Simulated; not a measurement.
U XXVII, configuration [Kr] 4d10 4f14 5s2 5p4 (the NIST ground configuration).

All-electron calculation, scalar-relativistic Kohn-Sham, r2SCAN, spin-polarised, spherical densities, finite nucleus; open shells are filled with parallel spins first (spin-orbit coupling, left out, can overturn this in heavy ions); meta-GGA in the generalised Kohn-Sham scheme; Fermi nuclear charge, rms radius 5.8571 fm. Program: a radial shooting solver on a logarithmic mesh with Libxc functionals.

Energy parts (eV):
total: -753542.53
kinetic: 886239.96
electron-nucleus: -1862158.53
Hartree: 234513.77
exchange-correlation: -12137.74

Orbitals (lengths in bohr, moments of r in powers of bohr):
orbital  occ.  eigenvalue (eV)      <r^2>
1s up       1        -116735.5  0.0002620
1s down     1        -116734.5  0.0002620
2s up       1        -22415.09   0.003910
2s down     1        -22414.86   0.003910
2p up       3        -18747.48   0.003495
2p down     3        -18746.88   0.003495
3s up       1        -6166.941    0.02497
3s down     1        -6166.590    0.02497
3p up       3        -5144.187    0.02677
3p down     3        -5143.732    0.02676
3d up       5        -4254.143    0.02229
3d down     5        -4253.634    0.02229
4s up       1        -2055.867     0.1144
4s down     1        -2054.938     0.1144
4p up       3        -1718.158     0.1326
4p down     3        -1717.279     0.1325
4d up       5        -1376.594     0.1432
4d down     5        -1375.571     0.1429
4f up       7        -1016.464     0.1383
4f down     7        -1015.326     0.1378
5s up       1        -909.6563     0.4381
5s down     1        -902.8422     0.4366
5p up       3        -791.1137     0.5173
5p down     1        -784.1934     0.5177

The highest occupied level is 5p down at -784.19 eV. The electron density at the nucleus is 6.764e+06 e/bohr^3 (large components only). For comparison, the ionisation energy in NIST's Atomic Spectra Database is 800 eV (theoretical). In exact Kohn-Sham theory the highest level is minus the ionisation energy; the functional's error, spin-orbit coupling or QED terms that a run lacks, the filling of open shells and the uncertainty of a tabulated value can all part the two. Summed over all electrons, <r^2> = 7.795 bohr^2, which gives a Langevin (diamagnetic) susceptibility term of -6.17 x 10^-6 cm^3/mol.

Run time: the calculation behind this took 0.23 s (wall time) on one thread (processor not recorded).
